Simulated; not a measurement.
Gas-phase electronic energies from the program, PBE0-D4/def2-TZVP geometries. CBS: MP2 limit from def2 TZ/QZ plus the TZ coupled-cluster correction, frozen cores. Functionals use def2-TZVPP. B3LYP here is the variant with VWN-RPA as its local correlation; programs differ in this. def2 core potentials past Kr. For Ga, In outer-core shells are correlated without core-valence functions, which leaves a few kJ/mol of doubt a bond. Scalar relativity is left out up to krypton. One conformer a species, not always the lowest.

Consider the substitution at a C–B bond: `C=C[B](C)[InH2]` + `[OH][GaH2]` → `C=C[O][GaH2]` + `C[BH][InH2]`.

`C=C[B](C)[InH2]`:

Z-matrix (Å, degrees):
```
C
B 1 1.564
H 1 1.095 2 113.8
H 1 1.092 2 115.6 3 -127.5
H 1 1.102 2 105.6 3 116.1
C 2 1.548 1 119.4 3 -24.5
In 2 2.267 1 120.5 3 157.2
C 6 1.337 2 123.9 1 -160.7
H 6 1.092 2 119.2 1 15.1
H 7 1.741 2 122.2 1 -81.1
H 7 1.740 2 125.7 1 97.7
H 8 1.086 6 122.8 2 175.3
H 8 1.088 6 121.4 2 -3.1
```

`[OH][GaH2]`:

```xyz
5

O     0.293    0.891   -0.865
Ga    0.056   -0.265    0.478
H    -0.307    0.763   -1.602
H    -1.073   -1.337    0.318
H     1.032   -0.052    1.671
```

`C=C[O][GaH2]`:

```xyz
9

C    -1.335    0.586   -0.413
C    -0.942   -0.415    0.369
O     0.262   -0.557    0.945
Ga    1.843   -0.203    0.155
H    -0.680    1.413   -0.665
H    -2.341    0.596   -0.811
H    -1.631   -1.219    0.628
H     3.013   -0.239    1.175
H     1.811    0.038   -1.383
```

`C[BH][InH2]`:

```xyz
9

C     0.480   -1.410   -0.217
B     0.612    0.056    0.284
In   -0.910    1.687    0.010
H     1.435   -1.863   -0.498
H     0.161   -1.959    0.687
H    -0.266   -1.614   -0.986
H     1.592    0.319    0.930
H    -0.861    2.828   -1.299
H    -2.242    1.956    1.090
```

| level | ΔE (kJ/mol) | difference from CCSD(T)/CBS |
| --- | --- | --- |
| r2SCANh-D4 | 76.0 | -11.9 |
| ωB97X-V | 73.3 | -14.6 |
| r2SCAN | 74.7 | -13.2 |
| B3LYP | 71.7 | -16.2 |
| MP2/def2-SVP | 78.2 | -9.7 |
| CCSD(T)/def2-SVP | 71.6 | -16.3 |
| HF/def2-TZVPP | 66.6 | -21.3 |
| MP2/def2-TZVPP | 91.5 | 3.6 |
| HF/CBS(def2) | 66.8 | -21.1 |
| MP2/CBS(def2) | 95.5 | 7.6 |
| CCSD(T)/CBS | 87.9 | 0 |

Largest T1 diagnostic among the species: 0.015.

In def2-TZVPP, CCSD(T) changes the Hartree–Fock value by +17.2 kJ/mol (the triples alone add +2.1 kJ/mol) and MP2 changes it by +24.8 kJ/mol. Leaving LDA and LC-ωPBE aside and taking each functional with its dispersion term where it has one, the values, not all of them listed here, spread over 8.8 kJ/mol, from CAM-B3LYP-D4 to PBE-QIDH. LDA lies −3.3 kJ/mol from PBE without D4. The D4 term adds +3.3 kJ/mol with B3LYP and +2.0 kJ/mol with PBE0; it sums over pairs of atoms, weighted by their polarisabilities, and B3LYP, whose exchange is more repulsive, gets the larger term.

CCSD(T)/CBS has its own doubt, a few kJ/mol and more with outer-core shells, so smaller differences from it don't rank the levels.

Wall times of runs on species here (5 to 13 atoms): LC-wPBE/def2-TZVPP single point (4 runs), 1.4 to 2.9 s each; CAM-B3LYP-D4/def2-TZVPP single point (4 runs), 1.8 to 3.7 s each; B3LYP-D4/def2-TZVPP single point (4 runs), 2.4 to 4.7 s each; r2SCANh-D4/def2-TZVPP single point (4 runs), 2 to 6 s each; PBE0-D4/def2-TZVP relaxation (4 runs), 13 to 64 s each; PBE0-D4/def2-TZVP vibrational analysis (4 runs), 75 s to 2.3 min each. They ran on 2 to 4 threads of AMD EPYC 9R45 or Arm Neoverse V2 (where recorded). Some hosts were shared with other jobs. The program was a development build.
